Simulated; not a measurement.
Reaction (cleavage of the Si–Ga bond): `[F][GaH][SiH3]` + `O[CH2][ZnH]` → `[SiH3]O[CH2][ZnH]` + `[F][GaH2]`

Computed with an electronic-structure code on PBE0-D4/def2-TZVP structures; ΔE is electronic, products minus reactants. CBS: MP2 limit from def2 TZ/QZ plus the TZ coupled-cluster correction, frozen cores. DFT in def2-TZVPP. HSE06 is defined as in plane-wave codes. For Ga outer-core shells are correlated without core-valence functions, which leaves a few kJ/mol of doubt a bond. Scalar relativity is left out up to krypton. Each species was taken in one conformer, which may not be the lowest.

`[F][GaH][SiH3]`:

```xyz
7

F    -0.238    2.533   -0.108
Ga   -0.950    0.936    0.134
Si    0.656   -0.842   -0.083
H    -2.483    1.010    0.444
H     1.698   -0.698    0.969
H     0.009   -2.173    0.062
H     1.308   -0.766   -1.418
```

`O[CH2][ZnH]`:

```xyz
7

O    -1.473    0.036   -0.320
C    -0.258    0.481    0.298
Zn    1.340   -0.447   -0.399
H    -1.650   -0.859   -0.025
H    -0.339    0.446    1.392
H    -0.175    1.542    0.045
H     2.555   -1.200   -0.992
```

`[SiH3]O[CH2][ZnH]`:

```xyz
10

Si   -0.644    0.238    1.643
O    -0.026   -0.527    0.327
C     0.279    0.228   -0.855
Zn    0.977   -1.034   -2.192
H    -0.849   -0.795    2.686
H    -1.938    0.899    1.312
H     0.293    1.288    2.134
H     1.011    1.014   -0.623
H    -0.623    0.741   -1.219
H     1.520   -2.053   -3.214
```

`[F][GaH2]`:

Cartesian coordinates in Å:
```
F 1.518 0.158 0.580
Ga -0.117 -0.012 -0.045
H -1.122 -0.612 0.980
H -0.280 0.467 -1.516
```

```csv
level,ΔE (kcal/mol)
r2SCAN0-D4,-17.5
ωB97X-V,-18.3
revPBE,-11.1
BLYP,-15.1
HSE06,-13.9
LC-ωPBE,-16.9
HF/def2-SVP,-20.9
CCSD(T)/def2-SVP,-17.9
```

Question: What does CCSD(T)/CBS give? (An estimate is asked.)

Answer: the program gave: -17.9 kcal/mol. The listed levels differ from it by 0.4, -0.4, 6.8, 2.8, 4.0, 1.0, -3.0, 0.0 kcal/mol.

Question: What do rigid-rotor, harmonic-oscillator terms from PBE0-D4/def2-TZVP frequencies (298.15 K, 1 bar) make of the CCSD(T)/CBS value? (Best estimate.)

Answer: the program gave: ΔZPE = -1.6 kcal/mol, ΔH = -19.8 kcal/mol, ΔS = -26 J/(mol·K), ΔG = -18.0 kcal/mol. Modes under 50 cm⁻¹ make the entropy rough.

Largest T1 diagnostic among the species: 0.014.

In def2-TZVPP, CCSD(T) changes the Hartree–Fock value by +4.8 kcal/mol (the triples alone add +0.5 kcal/mol) and MP2 changes it by +2.7 kcal/mol. The D4 term adds −0.7 kcal/mol with B3LYP and −0.4 kcal/mol with PBE0; it sums over pairs of atoms, weighted by their polarisabilities, and B3LYP, whose exchange is more repulsive, gets the larger term.

B3LYP here is the variant with VWN-RPA as its local correlation; programs differ in this.

CCSD(T)/CBS has its own doubt, a few kJ/mol and more with outer-core shells, so smaller differences from it don't rank the levels.

Wall times of runs on species here (4 to 10 atoms): CCSD(T)/def2-SVP single point (2 runs), 1.7 to 2.3 s each; LC-wPBE/def2-TZVPP single point (4 runs), 1.8 to 2.8 s each; r2SCAN0-D4/def2-TZVPP single point (4 runs), 2.6 to 6 s each; wB97X-V/def2-TZVPP single point (4 runs), 3.3 to 8.5 s each; CCSD(T)/def2-TZVPP single point (2 runs), 6.5 to 29 s each; PBE0-D4/def2-TZVP vibrational analysis (4 runs), 27 s to 2.2 min each. They ran on 2 to 4 threads of Arm Neoverse V1 or Arm Neoverse V2 (where recorded). Some hosts were shared with other jobs. The program was a development build.
